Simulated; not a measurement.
Basis sets compared for BMe2(k2-BH4) (C2H10B2). Charge 0, multiplicity 1. Geometry PBE0-D4/def2-SVP. The program on 4 threads of AMD EPYC 7R43 on a shared host; times are rough, and most runs start from earlier orbitals.

```xyz
14

B     0.0526   -0.0222    0.0290
C     0.5461    0.6598    1.3683
H     0.5985   -0.0882    2.1771
H    -0.0877    1.4902    1.7113
H     1.5728    1.0424    1.2416
C     0.8378   -1.2378   -0.6100
H     0.8971   -2.0706    0.1107
H     1.8798   -0.9453   -0.8226
H     0.3943   -1.6217   -1.5399
B    -1.4223    0.5938   -0.7791
H    -2.0165    1.5205   -0.2871
H    -1.7932    0.0703   -1.8000
H    -1.2816   -0.3282    0.1254
H    -0.1777    0.9371   -0.9247
```

Binding counts from free atoms (B doublet, C triplet, H doublet) in the same basis, without a counterpoise term.

| level | functions | energy (Eh) | HOMO (eV) | LUMO (eV) | binding per atom (eV) | wall time |
| --- | --- | --- | --- | --- | --- | --- |
| PBE-D4/def2-SVP | 106 | -131.6202 | -7.37 | -1.23 | 3.83 | 1.2 s |
| PBE-D4/def2-TZVP | 184 | -131.7657 | -7.47 | -1.34 | 3.80 | 2.1 s |
| r2SCAN-D4/def2-TZVP | 184 | -131.8861 | -7.78 | -0.98 | 3.79 | 3.1 s |
| PBE0-D4/def2-SVP | 106 | -131.6638 | -8.81 | -0.25 | 3.81 | 1.1 s |
| PBE0-D4/def2-TZVP (with forces) | 184 | -131.8031 | -8.86 | -0.34 | 3.78 | 3 s |

(1) Estimate the rows for PBE-D4/def2-TZVPD, r2SCAN-D4/def2-TZVPD, PBE0-D4/def2-TZVPD.

Results:

(1) 
| level | functions | energy (Eh) | HOMO (eV) | LUMO (eV) | binding per atom (eV) | wall time |
| --- | --- | --- | --- | --- | --- | --- |
| PBE-D4/def2-TZVPD | 238 | -131.7662 | -7.49 | -1.36 | 3.80 | 2.7 s |
| r2SCAN-D4/def2-TZVPD | 238 | -131.8864 | -7.78 | -0.99 | 3.79 | 4.5 s |
| PBE0-D4/def2-TZVPD | 238 | -131.8035 | -8.87 | -0.37 | 3.78 | 3.2 s |
